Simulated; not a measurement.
Reactions of C$_{2}$H$_{6}$ClNSi (`C=N[SiH](C)Cl`).

Computed with an electronic-structure code on PBE0-D4/def2-TZVP structures; ΔE is electronic, products minus reactants. CCSD(T)/CBS adds triple-zeta CCSD(T) − MP2 to the extrapolated MP2 energy (def2 sets, frozen cores). This one scheme is used for every species. def2 core potentials past Kr. For Br, Sb outer-core shells are correlated without core-valence functions, which leaves a few kJ/mol of doubt a bond. Scalar relativity is left out up to krypton. One conformer a species, not always the lowest.

**Question.** Order these by ΔE at CCSD(T)/CBS, lowest first. (Estimate.)
A. `C=N[SiH](C)Cl` + H₂ → `C[SiH2]Cl` + `C=N`
B. `C=N[SiH](C)Cl` + `[SbH3]` → `C[SiH](Cl)[SbH2]` + `C=N`
C. `C=N[SiH](C)Cl` + `C[SiH](O)Cl` → `CO[SiH](C)Cl` + `C=N[SiH2]Cl`
D. `C=N[SiH](C)Cl` + `[BH2][Al]([CH3])[CH3]` → `B[SiH](C)N=C` + `[CH3][Al]([CH3])[Cl]`
E. `C=N[SiH](C)Cl` + HBr → `C[SiH](Cl)Br` + `C=N`
F. `C=N[SiH](C)Cl` + `O[SiH](F)[AlH2]` → `C[SiH]([AlH2])Cl` + `C=N[SiH](O)F`
G. `C=N[SiH](C)Cl` + `CCBS` → `C=N[SiH2]Cl` + `CC(C)BS`
H. `C=N[SiH](C)Cl` + `[OH][SbH2]` → `C[SiH](Cl)[SbH2]` + `C=NO`

**Answer.** D (-16.3 kcal/mol), E (-11.1 kcal/mol), F (-2.3 kcal/mol), B (+4.2 kcal/mol), A (+8.7 kcal/mol), G (+13.1 kcal/mol), C (+25.9 kcal/mol), H (+43.8 kcal/mol).

Largest T1 diagnostic: 0.014, for `[OH][SbH2]`.

Wall times of runs on species here (2 to 14 atoms): PBE0-D4/def2-TZVP relaxation (21 runs), 0.15 s to 6.6 min each; PBE0-D4/def2-TZVP vibrational analysis (19 runs), 0.15 s to 5.1 min each. They ran on 2 to 4 threads of various AMD EPYC, Arm Neoverse and Intel Xeon processors (where recorded). Some hosts were shared with other jobs. The program was a development build.
